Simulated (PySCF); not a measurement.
## Fr: excitation energy

Fr [Rn] 7s1 (2S) → Fr [Rn] 6d1 (2D), as a difference of total energies. All numbers are calculated (PySCF 2.14, scalar relativity by spin-free X2C-1e, in ANO-RCC-VQZP). Correlated levels: valence and next inner shell: [Xe] 4f14 5d10 frozen. The calculations carry no spin-orbit coupling.

| method | excitation energy (eV) |
| --- | --- |
| UHF | 2.020 |
| LDA | 1.924 |
| PBE | 1.779 |
| PBE0 | 1.819 |
| r2SCAN | 1.765 |
| MP2 (valence and next inner shell) | 2.131 |
| SCS-MP2 (valence and next inner shell) | 2.102 |

Problem. How much does correlation contribute at MP2 (valence and next inner shell)?

Solution. 2.131 − (2.020) = 0.111 eV, measured against UHF.

A first-order spin-orbit estimate (lowest level to lowest level, LS coupling) adds -0.034 eV.
